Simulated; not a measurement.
# Molecular dynamics of C2H4B2ClFSe

Input:

```yaml
crystal:
  periodic: [false, false, false]
  atoms:
    - { symbol: F, position_ang: [-1.030257, -1.355896, -0.877933] }
    - { symbol: C, position_ang: [0.031759, -0.723592, -0.443323] }
    - { symbol: C, position_ang: [0.358818, -1.005044, 0.964876] }
    - { symbol: Se, position_ang: [-0.923928, 0.481652, 1.606994] }
    - { symbol: B, position_ang: [-0.976153, 1.440336, -0.167918] }
    - { symbol: B, position_ang: [0.326161, 0.628579, -0.967738] }
    - { symbol: Cl, position_ang: [1.966115, 1.348069, -0.605528] }
    - { symbol: H, position_ang: [0.657878, -0.503538, -1.827334] }
    - { symbol: H, position_ang: [1.367925, -0.739248, 1.250362] }
    - { symbol: H, position_ang: [0.041315, -1.965892, 1.359829] }
    - { symbol: H, position_ang: [-1.754334, 2.337473, -0.271586] }
basis:
  gaussian: { orbitals: def2-SVP }
hamiltonian:
  xc: hf
md:
  timestep: 0.5
  n_steps: 200
  ensemble: nve
  temperature: 300.0
  initial_velocities: maxwell_boltzmann
  seed: 6846
```

Command:

```bash
$ dft run input.yaml --threads 2 --pin off --max-ram 3072MiB --backend cpu --events-out ev --progress --plain --runs-dir out
```

It starts at the highest image of a converged band. Of that band: Neighbouring images differ by up to 3.6 eV, so the band resolves the path poorly. A vibrational analysis at the climbing image gives one clearly imaginary mode, 1543i cm⁻¹: a first-order saddle point.

Output, in part (one step line in 7, the closing report, with atoms numbered from 0):

```
md step     0: t =     0.00 fs  T =   300.0 K  F+E_penalty+E_count = -83960.15477629 eV  E_kin = 0.349002 eV  conserved = -83959.80577429 eV  (42 SCF iters)
md step     7: t =     3.50 fs  T =   207.4 K  F+E_penalty+E_count = -83960.04655093 eV  E_kin = 0.241278 eV  conserved = -83959.80527302 eV  (44 SCF iters)
md step    14: t =     7.00 fs  T =    98.4 K  F+E_penalty+E_count = -83959.91951279 eV  E_kin = 0.114467 eV  conserved = -83959.80504628 eV  (46 SCF iters)
md step    21: t =    10.50 fs  T =   113.8 K  F+E_penalty+E_count = -83959.93776042 eV  E_kin = 0.132335 eV  conserved = -83959.80542561 eV  (46 SCF iters)
md step    28: t =    14.00 fs  T =   153.8 K  F+E_penalty+E_count = -83959.98409776 eV  E_kin = 0.178899 eV  conserved = -83959.80519910 eV  (44 SCF iters)
md step    35: t =    17.50 fs  T =   242.4 K  F+E_penalty+E_count = -83960.08683995 eV  E_kin = 0.281967 eV  conserved = -83959.80487286 eV  (44 SCF iters)
md step    42: t =    21.00 fs  T =   737.0 K  F+E_penalty+E_count = -83960.66053993 eV  E_kin = 0.857435 eV  conserved = -83959.80310462 eV  (43 SCF iters)
md step    49: t =    24.50 fs  T =  2398.0 K  F+E_penalty+E_count = -83962.59830362 eV  E_kin = 2.789687 eV  conserved = -83959.80861644 eV  (42 SCF iters)
md step    56: t =    28.00 fs  T =  2681.8 K  F+E_penalty+E_count = -83962.92889108 eV  E_kin = 3.119788 eV  conserved = -83959.80910310 eV  (42 SCF iters)
md step    63: t =    31.50 fs  T =  1882.8 K  F+E_penalty+E_count = -83961.99517955 eV  E_kin = 2.190318 eV  conserved = -83959.80486199 eV  (41 SCF iters)
md step    70: t =    35.00 fs  T =  1713.7 K  F+E_penalty+E_count = -83961.80287230 eV  E_kin = 1.993645 eV  conserved = -83959.80922755 eV  (40 SCF iters)
md step    77: t =    38.50 fs  T =  1901.3 K  F+E_penalty+E_count = -83962.02488670 eV  E_kin = 2.211827 eV  conserved = -83959.81305964 eV  (40 SCF iters)
md step    84: t =    42.00 fs  T =  1119.6 K  F+E_penalty+E_count = -83961.10581111 eV  E_kin = 1.302461 eV  conserved = -83959.80334978 eV  (41 SCF iters)
md step    91: t =    45.50 fs  T =  2087.4 K  F+E_penalty+E_count = -83962.24798709 eV  E_kin = 2.428377 eV  conserved = -83959.81961032 eV  (40 SCF iters)
md step    98: t =    49.00 fs  T =  2191.6 K  F+E_penalty+E_count = -83962.37003494 eV  E_kin = 2.549613 eV  conserved = -83959.82042223 eV  (41 SCF iters)
md step   105: t =    52.50 fs  T =  1563.7 K  F+E_penalty+E_count = -83961.62287066 eV  E_kin = 1.819171 eV  conserved = -83959.80369936 eV  (39 SCF iters)
md step   112: t =    56.00 fs  T =  2460.5 K  F+E_penalty+E_count = -83962.67560229 eV  E_kin = 2.862390 eV  conserved = -83959.81321243 eV  (40 SCF iters)
md step   119: t =    59.50 fs  T =  2281.3 K  F+E_penalty+E_count = -83962.46697370 eV  E_kin = 2.653892 eV  conserved = -83959.81308184 eV  (41 SCF iters)
md step   126: t =    63.00 fs  T =  1589.7 K  F+E_penalty+E_count = -83961.65268171 eV  E_kin = 1.849412 eV  conserved = -83959.80326986 eV  (42 SCF iters)
md step   133: t =    66.50 fs  T =  2132.7 K  F+E_penalty+E_count = -83962.29131738 eV  E_kin = 2.481080 eV  conserved = -83959.81023777 eV  (43 SCF iters)
md step   140: t =    70.00 fs  T =  1512.9 K  F+E_penalty+E_count = -83961.55954422 eV  E_kin = 1.759969 eV  conserved = -83959.79957497 eV  (43 SCF iters)
md step   147: t =    73.50 fs  T =  1448.8 K  F+E_penalty+E_count = -83961.48954994 eV  E_kin = 1.685461 eV  conserved = -83959.80408858 eV  (44 SCF iters)
md step   154: t =    77.00 fs  T =  2383.1 K  F+E_penalty+E_count = -83962.58083933 eV  E_kin = 2.772317 eV  conserved = -83959.80852266 eV  (43 SCF iters)
md step   161: t =    80.50 fs  T =  2620.5 K  F+E_penalty+E_count = -83962.85187660 eV  E_kin = 3.048502 eV  conserved = -83959.80337450 eV  (42 SCF iters)
md step   168: t =    84.00 fs  T =  1858.2 K  F+E_penalty+E_count = -83961.96750774 eV  E_kin = 2.161700 eV  conserved = -83959.80580747 eV  (42 SCF iters)
md step   175: t =    87.50 fs  T =  1512.0 K  F+E_penalty+E_count = -83961.56666773 eV  E_kin = 1.758973 eV  conserved = -83959.80769436 eV  (41 SCF iters)
md step   182: t =    91.00 fs  T =  1471.5 K  F+E_penalty+E_count = -83961.51607264 eV  E_kin = 1.711810 eV  conserved = -83959.80426250 eV  (42 SCF iters)
md step   189: t =    94.50 fs  T =  1654.5 K  F+E_penalty+E_count = -83961.72965366 eV  E_kin = 1.924753 eV  conserved = -83959.80490103 eV  (41 SCF iters)
md step   196: t =    98.00 fs  T =  2426.4 K  F+E_penalty+E_count = -83962.63309942 eV  E_kin = 2.822729 eV  conserved = -83959.81037002 eV  (42 SCF iters)
md step   200: t =   100.00 fs  T =  2434.8 K  F+E_penalty+E_count = -83962.64424390 eV  E_kin = 2.832542 eV  conserved = -83959.81170185 eV  (66 SCF iters)
Total energy: -83962.64424390 eV, -3085.5702640391 hartree
Atom 0 at    -0.765697    -1.470708    -1.189190 Å, force     1.585783     1.789157     0.466750 eV/Å
Atom 1 at     0.354868    -0.884670    -0.438313 Å, force    -5.402274     3.011785    -0.902442 eV/Å
Atom 2 at    -0.071229    -1.084615     0.936320 Å, force    -0.888331    -0.714650     3.263660 eV/Å
Atom 3 at    -1.075312     0.492483     1.768417 Å, force    -0.274400    -0.941356     0.179102 eV/Å
Atom 4 at    -0.920825     1.439974     0.203757 Å, force     2.484622     2.273748    -1.156340 eV/Å
Atom 5 at     0.482257     0.780838    -0.517239 Å, force     0.522031    -1.883130    -1.648663 eV/Å
Atom 6 at     2.143649     1.447651    -1.078997 Å, force    -2.054503    -0.485705     0.870996 eV/Å
Atom 7 at     1.131786    -1.340806    -0.836920 Å, force     4.221861    -2.733466    -1.065686 eV/Å
Atom 8 at     0.700169    -1.221540     1.673649 Å, force     0.562590    -0.500007    -0.030380 eV/Å
Atom 9 at    -0.846924    -1.844585     1.033126 Å, force     0.666031    -0.307429    -0.182079 eV/Å
Atom 10 at    -1.035281     2.587424    -0.024011 Å, force    -1.423410     0.491053     0.205082 eV/Å
Dipole moment:     0.109703    -0.127657     0.322414 e Å
```

All steps were run. The conserved energy stayed within 1.4 meV per atom of its start (net change -0.54 meV per atom), so the integration is sound. The kinetic energy rose, since the run started high on the potential surface and went downhill. A run of 0.1 ps of so small a system gives no equilibrium averages. The orbitals stay closed-shell, which can raise the energy where a bond breaks towards radicals; this wasn't checked here.

Between its relaxed ends the band would form C2–B5, B6–H8 and break C2–H8, B5–B6. These pairs go: C2–B5 2.40 → 2.73 Å, B6–H8 1.46 → 2.24 Å, C2–H8 1.53 → 0.99 Å, B5–B6 1.73 → 1.71 Å. In the last frame they stand as before the step (other bonds may differ from the relaxed reactants and products). It ends as one piece, C2H4B2ClFSe. Pairs count as bonded within 1.25 times the sum of covalent radii (0.12 Å more for H–H).

Last frame:

```xyz
11
Properties=species:S:1:pos:R:3
F -0.766 -1.471 -1.189
C 0.355 -0.885 -0.438
C -0.071 -1.085 0.936
Se -1.075 0.492 1.768
B -0.921 1.440 0.204
B 0.482 0.781 -0.517
Cl 2.144 1.448 -1.079
H 1.132 -1.341 -0.837
H 0.700 -1.222 1.674
H -0.847 -1.845 1.033
H -1.035 2.587 -0.024
```

Time of the run: 7.5 min on 2 threads of Intel(R) Xeon(R) 6975P-C (Granite Rapids) (shared host), peak memory 0.46 GiB.
